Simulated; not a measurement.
`[OH][GeH]([F])[SiH3]` + `CN[SiH2]O` → `CN([SiH3])[SiH2]O` + `[OH][GeH2][F]`  (cleavage of the Si–Ge bond)

Calculated with an electronic-structure code (gas phase, PBE0-D4/def2-TZVP geometries, no zero-point term in ΔE). CCSD(T)/CBS is the MP2 limit (def2-TZVPP, def2-QZVPP) plus CCSD(T) − MP2 in def2-TZVPP, frozen cores. Functionals use def2-TZVPP. B3LYP here is the variant with VWN-RPA as its local correlation; programs differ in this. For Ge outer-core shells are correlated without core-valence functions, which leaves a few kJ/mol of doubt a bond. Scalar relativity is left out up to krypton. One conformer a species, not always the lowest.

Task: Is it downhill or uphill in electronic energy at CCSD(T)/CBS, and by how much? (An estimate is asked.)

Result: the program gave: Downhill: ΔE = -38.6 kJ/mol.

Task: What do these levels give: PBE-D4, r2SCAN-D4, B2PLYP, B3LYP, SCS-MP2/def2-QZVPP, HF/CBS(def2)? (Estimate.)

Result: the program gave: PBE-D4 -20.9, r2SCAN-D4 -32.3, B2PLYP -35.8, B3LYP -26.5, SCS-MP2/def2-QZVPP -47.6, HF/CBS(def2) -46.1 kJ/mol.

Largest T1 diagnostic among the species: 0.013.

The D4 term adds −7.3 kJ/mol with B3LYP and −4.0 kJ/mol with PBE0; it sums over pairs of atoms, weighted by their polarisabilities, and B3LYP, whose exchange is more repulsive, gets the larger term. From PBE to PBE0 (25 % exact exchange), in def2-TZVPP and without D4, ΔE moves by −6.8 kJ/mol.

Wall times of runs on species here (6 to 14 atoms): PBE-D4/def2-TZVPP single point (4 runs), 1.2 to 7 s each on 2 to 4 threads, plus one NVIDIA H100 GPU for one of the runs; PBE0-D4/def2-TZVP vibrational analysis (3 runs), 44 s to 2.4 min each on 2 to 4 threads. They ran on various AMD EPYC and Arm Neoverse processors. The hosts and some GPUs were shared, so the times are rough. The program was a development build.
